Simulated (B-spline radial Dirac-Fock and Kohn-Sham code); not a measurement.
## Binding energies of Lr⁹¹⁺

System: lawrencium as Lr⁹¹⁺, configuration [Ne] 3s2; nuclear rms radius 5.9465 fm (A = 266).

These are calculated numbers from a radial finite-basis atomic code; the model is multi-electron Dirac-Fock with separately optimised hole states, Breit and Lamb-shift corrections added in first order. Electron correlation is not included. Energies are counted from the vacuum level.

All terms are in eV, carry their sign (relaxation lowers the binding energy) and add up to the binding energy; ⟨r⟩ is the mean radius of the orbital in the initial state.

```
subshell  −ε (Koopmans)  relaxation    Breit  self-energy  vacuum polarisation  binding energy  ⟨r⟩ (bohr)
      1s       164217.2      -35.75  -690.08      -553.02               165.37        163103.8       0.011
      2s        39801.3       -5.02   -87.57      -101.38                29.80         39637.2       0.046
   2p1/2        38942.7       -8.49  -149.40       -16.74                 5.55         38773.7       0.037
   2p3/2        31923.0       -4.51   -66.07       -10.68                -0.64         31841.1       0.048
      3s        16077.7       -0.34   -22.86       -27.42                 8.15               ?       0.115
```

Problem. Which binding energy belongs in the row of 3s?

Solution. 16035.2 eV, the sum of the terms in that row (to rounding).

For the deepest level, K (1s), the Breit terms make up -0.423 % of the binding energy, QED -0.238 % and orbital relaxation -0.022 %.

Going to the tabulated ground configuration of the next ion removes an electron from M1 (3s), computed at 16035.2 eV. NIST lists 16000 ± 300 eV as the ionisation energy of this species (theoretical), -35.18 eV from the computed value, within the stated uncertainty.
